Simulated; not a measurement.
Ionisation ladder of nobelium, from No LXVII to No LXXXVIII. Each ion is in the ground configuration listed by NIST, and IE = E(next ion) - E(this ion). All-electron calculation, non-relativistic Kohn-Sham, LDA (Slater exchange, Perdew-Wang correlation), spin-unpolarised, spherical densities, point nucleus; relativity is left out, which matters for an element this heavy. Program: a radial shooting solver on a logarithmic mesh with Libxc functionals.

| species | configuration | E (hartree) | IE, Delta-SCF (eV) | -e(HOMO) (eV) | HOMO | <r> HOMO (bohr) | IE, NIST (eV) | kind | error (eV) |
|---|---|---|---|---|---|---|---|---|---|
| No LXVII | [Kr] | -29018.2421 | 4729.1 | 4687.7 | 4p | 0.280 | 4850 | theory | -120.9 |
| No LXVIII | [Ar] 3d10 4s2 4p5 | -28844.4506 | 4812.1 | 4770.6 | 4p | 0.279 | 4930 | theory | -117.9 |
| No LXIX | [Ar] 3d10 4s2 4p4 | -28667.6077 | 4895.4 | 4853.7 | 4p | 0.278 | 5030 | theory | -134.6 |
| No LXX | [Ar] 3d10 4s2 4p3 | -28487.7064 | 4978.7 | 4937.0 | 4p | 0.277 | 5110 | theory | -131.3 |
| No LXXI | [Ar] 3d10 4s2 4p2 | -28304.7420 | 5062.1 | 5020.4 | 4p | 0.276 | 5750 | theory | -687.9 |
| No LXXII | [Ar] 3d10 4s2 4p1 | -28118.7138 | 5145.3 | 5103.7 | 4p | 0.275 | 5850 | theory | -704.7 |
| No LXXIII | [Ar] 3d10 4s2 | -27929.6281 | 5358.5 | 5318.4 | 4s | 0.280 | 6110 | theory | -751.5 |
| No LXXIV | [Ar] 3d10 4s1 | -27732.7079 | 5436.7 | 5398.3 | 4s | 0.279 | 6210 | theory | -773.3 |
| No LXXV | [Ar] 3d10 | -27532.9128 | 9703.9 | 9607.9 | 3d | 0.121 | 9680 | theory | +23.9 |
| No LXXVI | [Ar] 3d9 | -27176.3023 | 9896.7 | 9800.0 | 3d | 0.120 | 9860 | theory | +36.7 |
| No LXXVII | [Ar] 3d8 | -26812.6057 | 10090.9 | 9993.5 | 3d | 0.119 | 10060 | theory | +30.9 |
| No LXXVIII | [Ar] 3d7 | -26441.7735 | 10286.4 | 10188.4 | 3d | 0.119 | 10270 | theory | +16.4 |
| No LXXIX | [Ar] 3d6 | -26063.7568 | 10483.2 | 10384.5 | 3d | 0.118 | 10470 | theory | +13.2 |
| No LXXX | [Ar] 3d5 | -25678.5075 | 10681.2 | 10582.0 | 3d | 0.118 | 10660 | theory | +21.2 |
| No LXXXI | [Ar] 3d4 | -25285.9788 | 10880.6 | 10780.7 | 3d | 0.117 | 11200 | theory | -319.4 |
| No LXXXII | [Ar] 3d3 | -24886.1251 | 11081.1 | 10980.6 | 3d | 0.116 | 11410 | theory | -328.9 |
| No LXXXIII | [Ar] 3d2 | -24478.9021 | 11282.8 | 11181.8 | 3d | 0.116 | 11630 | theory | -347.2 |
| No LXXXIV | [Ar] 3d1 | -24064.2677 | 11485.5 | 11384.0 | 3d | 0.115 | 11840 | theory | -354.5 |
| No LXXXV | [Ar] | -23642.1818 | 12022.1 | 11935.3 | 3p | 0.134 | 12420 | theory | -397.9 |
| No LXXXVI | [Ne] 3s2 3p5 | -23200.3776 | 12196.0 | 12109.0 | 3p | 0.134 | 12600 | theory | -404.0 |
| No LXXXVII | [Ne] 3s2 3p4 | -22752.1843 | 12370.1 | 12283.0 | 3p | 0.134 | 12800 | theory | -429.9 |
| No LXXXVIII | [Ne] 3s2 3p3 | -22297.5916 | 12544.3 | 12457.2 | 3p | 0.133 | 12980 | theory | -435.7 |

Reference values: NIST Atomic Spectra Database (exp. = measured, semi-emp. = semi-empirical, theory = theoretical value adopted there). The ionisation energy per charge of the ion left behind rises most, in proportion, at No LXXV ([Ar] 3d10), from 73.469 to 129.38 eV. Relativity is left out here, which matters for elements this heavy. Spin polarisation and multiplet splitting are left out, so open shells lie too high by an amount that depends on their filling.

Beside tabulated values, note that spin-unpolarised runs miss the spin-polarisation part of the exchange energy of open shells.

Cost: 23 timed runs behind this needed 0.04 to 0.07 s of wall time each (median 0.05 s), on one thread (processor not recorded).
